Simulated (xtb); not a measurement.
xtb input (GFN2-xTB) for MgCl2 in its triplet state, an excited state (the ground state is a closed-shell singlet):

```bash
xtb mol.xyz --gfn 2 --ohess tight --chrg 0 --uhf 2
```
mol.xyz:
```
3

Mg     0.00561144     0.01498608    -0.02015791
Cl     1.50107254     0.40509258    -1.40681675
Cl    -1.49217503    -0.35443103     1.43578901
```

Output (the optimised molecule is linear, but xtb treated it as non-linear with rotational number 1, so one of the two bending modes is missing and the zero-point energy, enthalpy, entropy and free energy are not those of a linear molecule):

```
-----------------------------------------------------------
     |                   =====================                   |
     |                           x T B                           |
     |                   =====================                   |
     |                         S. Grimme                         |
     |          Mulliken Center for Theoretical Chemistry        |
     |                    University of Bonn                     |
      -----------------------------------------------------------

   xtb is free software: you can redistribute it and/or modify it under
   the terms of the GNU Lesser General Public License as published by
   the Free Software Foundation, either version 3 of the License, or
   (at your option) any later version.

   xtb is distributed in the hope that it will be useful,
   but WITHOUT ANY WARRANTY; without even the implied warranty of
   MERCHANTABILITY or FITNESS FOR A PARTICULAR PURPOSE.  See the
   GNU Lesser General Public License for more details.

   Cite this work as:
   * C. Bannwarth, E. Caldeweyher, S. Ehlert, A. Hansen, P. Pracht,
     J. Seibert, S. Spicher, S. Grimme, WIREs Comput. Mol. Sci., 2020, 11,
     e01493. DOI: 10.1002/wcms.1493

   for GFN2-xTB:
   * C. Bannwarth, S. Ehlert and S. Grimme., J. Chem. Theory Comput., 2019,
     15, 1652-1671. DOI: 10.1021/acs.jctc.8b01176
   for GFN1-xTB:
   * S. Grimme, C. Bannwarth, P. Shushkov, J. Chem. Theory Comput., 2017,
     13, 1989-2009. DOI: 10.1021/acs.jctc.7b00118
   for GFN0-xTB:
   * P. Pracht, E. Caldeweyher, S. Ehlert, S. Grimme, ChemRxiv, 2019, preprint.
     DOI: 10.26434/chemrxiv.8326202.v1
   for GFN-FF:
   * S. Spicher and S. Grimme, Angew. Chem. Int. Ed., 2020, 59, 15665-15673.
     DOI: 10.1002/anie.202004239

   for ALPB and GBSA implicit solvation:
   * S. Ehlert, M. Stahn, S. Spicher, S. Grimme, J. Chem. Theory Comput.,
     2021, 17, 4250-4261. DOI: 10.1021/acs.jctc.1c00471

   for ddCOSMO and CPCM-X implicit solvation:
   * M. Stahn, S. Ehlert, S. Grimme, J. Phys. Chem. A,
     2023, XX, XXXX-XXXX. DOI: 10.1021/acs.jpca.3c04382

   for DFT-D4:
   * E. Caldeweyher, C. Bannwarth and S. Grimme, J. Chem. Phys., 2017,
     147, 034112. DOI: 10.1063/1.4993215
   * E. Caldeweyher, S. Ehlert, A. Hansen, H. Neugebauer, S. Spicher,
     C. Bannwarth and S. Grimme, J. Chem. Phys., 2019, 150, 154122.
     DOI: 10.1063/1.5090222
   * E. Caldeweyher, J.-M. Mewes, S. Ehlert and S. Grimme, Phys. Chem. Chem. Phys.
     2020, 22, 8499-8512. DOI: 10.1039/D0CP00502A

   for sTDA-xTB:
   * S. Grimme and C. Bannwarth, J. Chem. Phys., 2016, 145, 054103.
     DOI: 10.1063/1.4959605

   in the mass-spec context:
   * V. Asgeirsson, C. Bauer and S. Grimme, Chem. Sci., 2017, 8, 4879.
[...]
     2  17 Cl   0.749 --     1 Mg   0.590     3 Cl   0.159
     3  17 Cl   0.747 --     1 Mg   0.588     2 Cl   0.159
 ---------------------------------------------------------------------------

Topologies differ in total number of bonds
Writing topology from bond orders to xtbtopo.mol

molecular dipole:
                 x           y           z       tot (Debye)
 q only:        0.002       0.002       0.002
   full:        0.001       0.001       0.002       0.006
molecular quadrupole (traceless):
                xx          xy          yy          xz          yz          zz
 q only:       -1.752      -1.290       3.004       4.827       1.225      -1.252
  q+dip:       -1.903      -1.401       3.264       5.245       1.331      -1.361
   full:       -2.333      -1.718       4.000       6.427       1.631      -1.668

           -------------------------------------------------
          |                Geometry Summary                 |
           -------------------------------------------------

      molecular mass/u    :       95.2109268
   center of mass at/Å    :        0.0045105       0.0216285       0.0027074
  moments of inertia/u·Å² :        0.6210754E-03   0.3998794E+03   0.3998800E+03
rotational constants/cm⁻¹ :        0.2714265E+05   0.4215679E-01   0.4215673E-01

           -------------------------------------------------
          |               Frequency Printout                |
           -------------------------------------------------
 projected vibrational frequencies (cm⁻¹)
eigval :       -0.00    -0.00    -0.00     0.00     0.00     0.00
eigval :       36.09   137.47   242.08
 reduced masses (amu)
   1: 29.73   2: 29.47   3: 33.48   4: 34.38   5: 34.95   6: 33.87   7: 27.15   8: 35.45
   9: 27.15
 IR intensities (km·mol⁻¹)
   1:  0.78   2:  0.67   3:  1.10   4:  0.13   5:  0.15   6:  0.00   7:  2.73   8:  0.00
   9:  1.26
 Raman intensities (Ä⁴*amu⁻¹)
   1:  0.00   2:  0.00   3:  0.00   4:  0.00   5:  0.00   6:  0.00   7:  0.00   8:  0.00
   9:  0.00
 output can be read by thermo (or use thermo option).
 writing <g98.out> molden fake output.
 recommended (thermochemical) frequency scaling factor: 1.0
           -------------------------------------------------
          |             Thermodynamic Functions             |
           -------------------------------------------------

din symmetry found (for desy threshold:  0.10E+00) used in thermo

          ...................................................
          :                      SETUP                      :
          :.................................................:
          :  # frequencies                           3      :
          :  # imaginary freq.                       0      :
          :  linear?                             false      :
          :  only rotor calc.                    false      :
          :  symmetry                              din      :
          :  rotational number                       1      :
          :  scaling factor                  1.0000000      :
          :  rotor cutoff                   50.0000000 cm⁻¹ :
          :  imag. cutoff                  -20.0000000 cm⁻¹ :
          :.................................................:

    mode    ω/cm⁻¹     T·S(HO)/kcal·mol⁻¹    T·S(FR)/kcal·mol⁻¹   T·S(vib)
   ------------------------------------------------------------------------
       1     36.09    -1.62875 ( 21.35%)    -1.15260 ( 78.65%)    -1.25426
Note: The following floating-point exceptions are signalling: IEEE_UNDERFLOW_FLAG IEEE_DENORMAL
normal termination of xtb
       2    137.47    -0.84639 ( 98.28%)    -0.75680 (  1.72%)    -0.84485
       3    242.08    -0.53294 ( 99.82%)    -0.58922 (  0.18%)    -0.53305
   ------------------------------------------------------------------------

   temp. (K)  partition function   enthalpy   heat capacity  entropy
                                   cal/mol     cal/K/mol   cal/K/mol   J/K/mol
 298.15  VIB   18.7                 1272.262      4.879      8.829
         ROT   761.                  888.752      2.981     16.166
         INT  0.143E+05             2161.015      7.860     24.995
         TR   0.899E+27             1481.254      4.968     39.554
         TOT                        3642.2686    12.8283    64.5487   270.0717

       T/K    H(0)-H(T)+PV         H(T)/Eh          T*S/Eh         G(T)/Eh
   ------------------------------------------------------------------------
    298.15    0.580432E-02    0.675123E-02    0.306692E-01   -0.239179E-01
   ------------------------------------------------------------------------

         :::::::::::::::::::::::::::::::::::::::::::::::::::::
         ::                  THERMODYNAMIC                  ::
         :::::::::::::::::::::::::::::::::::::::::::::::::::::
         :: total free energy          -9.654366566107 Eh   ::
         ::.................................................::
         :: total energy               -9.630448634595 Eh   ::
         :: zero point energy           0.000946906857 Eh   ::
         :: G(RRHO) w/o ZPVE           -0.024864838369 Eh   ::
         :: G(RRHO) contrib.           -0.023917931512 Eh   ::
         :::::::::::::::::::::::::::::::::::::::::::::::::::::

optimized geometry written to: xtbopt.xyz

           -------------------------------------------------
          | TOTAL ENERGY               -9.630448634595 Eh   |
          | TOTAL ENTHALPY             -9.623697403287 Eh   |
          | TOTAL FREE ENERGY          -9.654366566107 Eh   |
          | GRADIENT NORM               0.000149041400 Eh/α |
          | HOMO-LUMO GAP               7.279482553284 eV   |
           -------------------------------------------------

------------------------------------------------------------------------
------------------------------------------------------------------------
 total:
 SCF:
 ANC optimizer:
 analytical hessian:
```
